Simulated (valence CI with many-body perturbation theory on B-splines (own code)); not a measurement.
**Th8+: electric-dipole lines**

Calculated by relativistic CI+MBPT: four valence electrons over a frozen Dirac-Fock core [Xe] 4f14 5d10, radial functions for each j: 8 s, 8 p, 9 d, 9 f, 6 g, 3 h, 2 i, with the one-electron correlation potential Σ1, the two-electron term Σ2, the three-electron term Σ3, Breit, model QED; selected CI, second order for the rest, scaled by the run's own slope (own B-spline code, finite nucleus).

No measured spectrum was set against this ion. As an estimate, levels hold to about 250 cm⁻¹ or 0.2 % of their energy and the worst to 1 %, as in measured heavy ions of charge 2 to 7; those with d or f electrons hold less well. Core correlation moves these levels by up to 16000 cm⁻¹, and in measured spectra 5 to 20 % of such shifts remained as error; rates that hang on mixing are uncertain with them.

Lines 151 to 200 of 216 in falling wavelength, among levels below 411820 cm⁻¹, chosen from the strongest by gf and those to the six lowest levels. Wavelengths and rates use the calculated energies, so an error of 500 cm⁻¹ moves a line at 43.18 nm by 0.22 % and its rate by three times that or more. Electric multipoles are in the length gauge, E1 and E2 with the static RPA response of the core. Weak lines are less certain than strong ones. Lines between different terms over intervals too small for the method are left out, as are lines whose strength nearly cancels. Where a level lies close to another of its J and parity, the split of strength between their lines is uncertain. The highest levels of a list are the least certain.

Levels are named by their leading jj configuration (3d3/2^4 stands for four electrons in 3d with j = 3/2), which in mixed levels can hold well under half, so a name can repeat and another be missing. Letters in brackets count levels of one name in rising energy.

| λ vac (nm) | Upper | Lower | A (s⁻¹) | log gf | Branch % |
| --- | --- | --- | --- | --- | --- |
| 43.18 | (6s^2 6p3/2 6d5/2) J=3 | (5f5/2 6s^2 6p1/2) J=3 | 2.84e+08 | -1.25 | 0.9 |
| 43.15 | (5f7/2 6s 6p1/2 6p3/2) J=3 [b] | (5f5/2 6s^2 6p1/2) J=3 | 6.06e+09 | 0.07 | 48.8 |
| 43.06 | (6s^2 6p1/2 6d5/2) J=2 | (6s^2 6p1/2 6p3/2) J=2 | 2.14e+06 | -3.53 | 0.0 |
| 42.96 | (5f7/2 6s 6p1/2 6p3/2) J=3 [a] | (6s^2 6p3/2^2) J=2 | 2.97e+06 | -3.24 | 0.3 |
| 42.74 | (5f7/2 6s 6p1/2 6p3/2) J=4 [c] | (5f5/2 6s^2 6p1/2) J=3 | 1.44e+09 | -0.45 | 53.6 |
| 42.37 | (5f5/2 6s 6p1/2 6p3/2) J=2 [c] | (5f5/2 6s^2 6p1/2) J=3 | 2.50e+07 | -2.47 | 0.1 |
| 41.90 | (5f5/2 6s 6p1/2 6p3/2) J=2 [b] | (6s^2 6p3/2^2) J=2 | 6.13e+09 | -0.09 | 83.6 |
| 41.84 | (6s^2 6p1/2 6d5/2) J=2 | (6s^2 6p1/2 6p3/2) J=1 | 1.86e+10 | 0.39 | 95.5 |
| 41.67 | (5f5/2 6s 6p1/2 6p3/2) J=3 [c] | (6s^2 6p3/2^2) J=2 | 6.61e+09 | 0.08 | 43.1 |
| 41.63 | (5f5/2 6s 6p1/2^2) J=2 | (6s^2 6p1/2 6p3/2) J=2 | 3.12e+09 | -0.39 | 23.2 |
| 41.43 | (5f5/2 6s 6p1/2 6p3/2) J=1 [b] | (6s^2 6p3/2^2) J=2 | 4.43e+09 | -0.47 | 42.5 |
| 41.36 | (6s 6p1/2 6p3/2^2) J=0 | (6s^2 6p1/2 6p3/2) J=1 | 5.89e+09 | -0.82 | 99.8 |
| 41.30 | (6s 6p1/2^2 6p3/2) J=1 | (6s^2 6p1/2^2) J=0 | 8.18e+09 | -0.20 | 80.8 |
| 41.01 | (6s 6p1/2 6p3/2^2) J=1 [a] | (6s^2 6p1/2 6p3/2) J=2 | 4.06e+07 | -2.51 | 0.2 |
| 40.95 | (5f7/2 6s 6p1/2 6p3/2) J=2 | (6s^2 6p3/2^2) J=2 | 2.62e+09 | -0.48 | 29.7 |
| 40.76 | (5f5/2 6s 6p1/2^2) J=3 | (6s^2 6p1/2 6p3/2) J=2 | 5.12e+09 | -0.05 | 76.8 |
| 40.51 | (6s^2 6p3/2 6d5/2) J=3 | (6s^2 6p3/2^2) J=2 | 2.76e+10 | 0.68 | 87.0 |
| 40.49 | (5f5/2 6s 6p1/2^2) J=2 | (6s^2 6p1/2 6p3/2) J=1 | 8.72e+09 | 0.03 | 64.7 |
| 40.48 | (5f7/2 6s 6p1/2 6p3/2) J=3 [b] | (6s^2 6p3/2^2) J=2 | 3.60e+09 | -0.21 | 29.0 |
| 40.23 | (6s^2 6p3/2 6d5/2) J=1 | (6s^2 6p3/2^2) J=2 | 1.99e+09 | -0.84 | 12.8 |
| 40.03 | (6s 6p1/2 6p3/2^2) J=2 [b] | (6s^2 6p1/2 6p3/2) J=2 | 2.16e+10 | 0.41 | 87.5 |
| 39.90 | (6s 6p1/2 6p3/2^2) J=1 [a] | (6s^2 6p1/2 6p3/2) J=1 | 1.47e+10 | 0.02 | 75.0 |
| 39.79 | (5f5/2 6s 6p1/2 6p3/2) J=2 [c] | (6s^2 6p3/2^2) J=2 | 2.00e+10 | 0.38 | 76.6 |
| 39.67 | (6s 6p1/2 6p3/2^2) J=1 [b] | (6s^2 6p1/2 6p3/2) J=2 | 1.91e+10 | 0.13 | 62.6 |
| 38.98 | (6s 6p1/2 6p3/2^2) J=2 [b] | (6s^2 6p1/2 6p3/2) J=1 | 1.77e+09 | -0.70 | 7.2 |
| 38.63 | (6s 6p1/2 6p3/2^2) J=1 [b] | (6s^2 6p1/2 6p3/2) J=1 | 1.03e+10 | -0.16 | 33.7 |
| 38.46 | (5f7/2 6s 6p1/2^2) J=3 | (6s^2 6p1/2 6p3/2) J=2 | 1.50e+08 | -1.63 | 7.9 |
| 33.76 | (6s^2 6p3/2 6d3/2) J=2 | (6s^2 6p1/2 6p3/2) J=2 | 1.26e+10 | 0.03 | 56.5 |
| 33.57 | (5f5/2 6s 6p1/2 6p3/2) J=3 [a] | (6s^2 6p1/2 6p3/2) J=2 | 1.33e+10 | 0.20 | 91.3 |
| 33.53 | (6s^2 6p3/2 6d5/2) J=2 | (6s^2 6p1/2 6p3/2) J=2 | 1.14e+10 | -0.02 | 61.6 |
| 33.49 | (6s^2 6p1/2 7s) J=1 [a] | (6s^2 6p1/2 6p3/2) J=2 | 7.61e+09 | -0.42 | 44.4 |
| 33.13 | (6s^2 6p1/2 7s) J=1 [b] | (6s^2 6p1/2 6p3/2) J=2 | 2.76e+10 | 0.13 | 44.1 |
| 33.00 | (6s^2 6p3/2 6d3/2) J=2 | (6s^2 6p1/2 6p3/2) J=1 | 9.12e+09 | -0.13 | 40.9 |
| 32.97 | (5f5/2 6s 6p1/2 6p3/2) J=3 [b] | (6s^2 6p1/2 6p3/2) J=2 | 2.45e+10 | 0.45 | 95.0 |
| 32.93 | (5f5/2 6s 6p1/2 6p3/2) J=2 [a] | (6s^2 6p1/2 6p3/2) J=2 | 5.31e+09 | -0.36 | 52.9 |
| 32.79 | (6s^2 6p3/2 6d5/2) J=2 | (6s^2 6p1/2 6p3/2) J=1 | 5.75e+09 | -0.33 | 31.1 |
| 32.75 | (6s^2 6p1/2 7s) J=1 [a] | (6s^2 6p1/2 6p3/2) J=1 | 4.12e+09 | -0.70 | 24.1 |
| 32.75 | (6s^2 6p1/2 7s) J=0 | (6s^2 6p1/2 6p3/2) J=1 | 2.07e+10 | -0.48 | 99.7 |
| 32.72 | (6s^2 6p1/2 6d3/2) J=1 | (6s^2 6p1/2^2) J=0 | 5.79e+10 | 0.45 | 97.7 |
| 32.70 | (5f5/2 6s 6p1/2 6p3/2) J=1 [a] | (6s^2 6p1/2 6p3/2) J=2 | 2.05e+09 | -1.01 | 24.0 |
| 32.40 | (6s^2 6p1/2 7s) J=1 [b] | (6s^2 6p1/2 6p3/2) J=1 | 2.94e+10 | 0.14 | 46.9 |
| 32.27 | (6s^2 6p3/2 6d3/2) J=0 | (6s^2 6p1/2 6p3/2) J=1 | 5.27e+10 | -0.09 | 99.0 |
| 32.21 | (5f5/2 6s 6p1/2 6p3/2) J=2 [a] | (6s^2 6p1/2 6p3/2) J=1 | 4.06e+09 | -0.50 | 40.5 |
| 32.04 | (5f7/2 6s 6p1/2 6p3/2) J=3 [a] | (6s^2 6p1/2 6p3/2) J=2 | 3.95e+07 | -2.37 | 3.5 |
| 31.99 | (5f5/2 6s 6p1/2 6p3/2) J=1 [a] | (6s^2 6p1/2 6p3/2) J=1 | 6.17e+09 | -0.55 | 72.1 |
| 31.45 | (5f5/2 6s 6p1/2 6p3/2) J=2 [b] | (6s^2 6p1/2 6p3/2) J=2 | 4.96e+08 | -1.43 | 6.8 |
| 31.32 | (5f5/2 6s 6p1/2 6p3/2) J=3 [c] | (6s^2 6p1/2 6p3/2) J=2 | 6.86e+09 | -0.15 | 44.8 |
| 31.18 | (5f5/2 6s 6p1/2 6p3/2) J=1 [b] | (6s^2 6p1/2 6p3/2) J=2 | 1.07e+08 | -2.33 | 1.0 |
| 30.91 | (5f7/2 6s 6p1/2 6p3/2) J=2 | (6s^2 6p1/2 6p3/2) J=2 | 1.81e+09 | -0.89 | 20.5 |
| 30.81 | (6s 6p1/2 6p3/2^2) J=1 [a] | (6s^2 6p1/2^2) J=0 | 3.92e+09 | -0.78 | 20.0 |

Cost: the run behind this needed 7.9 min on one thread of Intel Xeon at 2.3 GHz. The host was shared with other jobs.
